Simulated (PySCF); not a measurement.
Estimate the missing entries of this data sheet.

Compound: CoCp(AsH3)2, C₅H₁₁As₂Co (singlet state).
Structure used (PBE0-D3(BJ)/def2-SVP), in Å, numbered top down from 1:
```
atom  x, y, z in Å
Co1   -0.0039    0.0008   -0.0874
C2     1.1192    0.4379    1.5615
C3     0.7627   -0.9599    1.5822
C4    -0.6426   -1.0436    1.5951
C5    -1.1527    0.3029    1.5680
C6    -0.0644    1.2196    1.6155
H7     2.1385    0.8249    1.5657
H8     1.4630   -1.7940    1.5897
H9    -1.2406   -1.9533    1.6132
H10   -2.2095    0.5718    1.5781
H11   -0.1287    2.3048    1.6622
As12   1.6222    0.0039   -1.5806
H13    2.7779   -0.9873   -1.4913
H14    2.5281    1.2159   -1.7920
H15    1.3409   -0.2164   -3.0585
As16  -1.6431    0.0137   -1.5652
H17   -1.3790   -0.1892   -3.0488
H18   -2.5567    1.2240   -1.7497
H19   -2.7940   -0.9832   -1.4730
```

```tsv
property	level	value
rotational constants A, B, C	PBE0-D3(BJ)/def2-SVP	0.923, 0.916, 0.520 GHz
dipole moment	B3LYP/def2-SVPD	?
HOMO energy	B3LYP/def2-SVPD	-4.41 eV
LUMO energy	B3LYP/def2-SVPD	?
lowest singlet excitation	TDDFT B3LYP/def2-SVPD	?
strongest line among the 15 lowest singlet transitions	TDDFT B3LYP/def2-SVPD	S8 at 3.62 eV (342 nm, f = 0.052)
lowest triplet excitation (Tamm–Dancoff)	TDA B3LYP/def2-SVPD	?
static isotropic polarisability	B3LYP/def2-SVPD	?
electronic spatial extent ⟨r²⟩ about the centre of nuclear charge	B3LYP/def2-SVPD	2096 bohr²
13C chemical shifts (computed TMS as zero) by class	GIAO B3LYP/pcSseg-1 (pcSseg-2 on Co)	80.3 (C2/C3/C4/C5/C6) ppm
1H chemical shifts (computed TMS as zero) by class	GIAO B3LYP/pcSseg-1 (pcSseg-2 on Co)	4.00 (H7/H8/H9/H10/H11), 3.93 (H13/H14/H15/H17/H18/H19) ppm
```

Electronic properties: PySCF, gas phase, density fitting. Relativistic effects, spin–orbit coupling among them, are left out although an element past zinc is present. Atoms bound to As lack the heavy atom's spin–orbit term in their shielding, so their NMR values are less reliable. NMR classes are plain means over equivalent atoms (diastereotopic ones count apart unless rotation or inversion swaps them), as if these changed places fast; in this geometry the members of some classes differ.

(1) The dipole moment?

(2) What is the LUMO energy?

(3) Give the static isotropic polarisability.

(4) What is the lowest singlet excitation?

(5) What is the lowest triplet excitation (Tamm–Dancoff)?

Answers

(1) 1.39 D.

(2) -1.01 eV.

(3) 151.6 au.

(4) 1.40 eV (884 nm, f = 0.000).

(5) 0.74 eV.

The principal polarisabilities are 119.3, 162.9 and 172.6 au; their mean is the isotropic value. The 15 singlets span 1.40 to 4.54 eV, and their oscillator strengths add up to 0.13. The dipole matches unit charges of opposite sign 0.29 Å apart (1 e·Å = 4.8032 D). The largest Löwdin shares of the LUMO are 0.48 on Co1, 0.06 on As12, 0.06 on As16 and 0.05 on C5. The vertical singlet–triplet gap S1 − T1 is 0.66 eV (TDDFT singlet less Tamm–Dancoff triplet; S1: HOMO→LUMO, weight 0.94; T1: HOMO→LUMO, weight 0.90).

Wall time of the runs with 19 atoms in the input: B3LYP/pcSseg-1 Co:pcSseg-2 NMR shielding, 65 s; TDDFT B3LYP/def2-SVPD, 76 s; PBE0-D3(BJ)/def2-SVP geometry optimisation, 8.5 min. They ran on 2 threads of AMD EPYC 9R45. The times give a sense of scale, and aren't a controlled comparison. The hosts were shared with other jobs.
